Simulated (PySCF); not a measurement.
Highest occupied level (eV) of eight silicon and germanium compounds: PBE beside B3LYP, computed with PySCF for isolated molecules in the bases named; differences from unrounded values. The eight are the first of their class met in an unordered collection, after screening for sound electronic states; none was chosen by its value. Each molecule has one DFT geometry for both levels.

| molecule | basis | B3LYP | PBE | difference |
|---|---|---|---|---|
| C₄H₉NSi, SMILES N(C)=C1C[SiH2]C1 | def2-TZVP | -6.66 | -5.51 | 1.15 |
| C₂H₈GeO, SMILES [CH3][GeH]([OH])[CH3] | def2-TZVP | -7.64 | -6.38 | 1.27 |
| GeH7NSSi, SMILES N[SiH2][S][GeH3] | def2-TZVP | -6.87 | -5.90 | 0.98 |
| FH6NOSi2, SMILES N[SiH2]O[SiH2]F | def2-TZVP | -7.75 | -6.56 | 1.19 |
| CH7ClO2Si2, SMILES OC[SiH2]O[SiH2]Cl | def2-TZVP | -7.28 | -6.00 | 1.27 |
| C3H4O2Si, SMILES C1([SiH2]C(=O)C1)=O | def2-TZVP | -6.56 | -5.42 | 1.14 |
| C₃H₆FNSi, SMILES FC1=CCN1[SiH3] | def2-TZVP | -5.99 | -5.04 | 0.94 |
| CH₄F₂SeSi, SMILES C[Si](F)(F)[SeH] | def2-TZVP | -7.27 | -6.32 | 0.95 |

PBE lies below B3LYP in 0 and above it in 8 of the eight; the mean signed difference is 1.11 and the largest 1.27 eV.
